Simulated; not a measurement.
Harmonic frequencies (cm⁻¹) at PBE0-D4/def2-TZVP from the program: 219, 230, 316, 331, 356, 457, 464, 529, 539, 555, 642, 696, 752, 766, 828, 860, 928, 985, 1014, 1092, 1133, 1181, 1191, 1247, 1348, 1367, 1395, 1542, 1544, 1655, 1660, 1695, 3180, 3190, 3200, 3207, 3600, 3704, 3864.

Each molecule was computed in one conformer, which needn't be the lowest.

(1) Which molecule is it?
A. `Nc1cccc(O)c1`
B. `C1=CCCCC1`
C. `COC(=O)C1CC1`
D. `O=C1C=CCC=C1`

## Answers

(1) A.

Wall times of runs on species here: PBE0-D4/def2-TZVP vibrational analysis (4 runs), 1.7 to 4.7 min each. They ran on one NVIDIA H100 GPU, with 2 threads of AMD EPYC 7R13. Shared hosts and GPUs; development build.
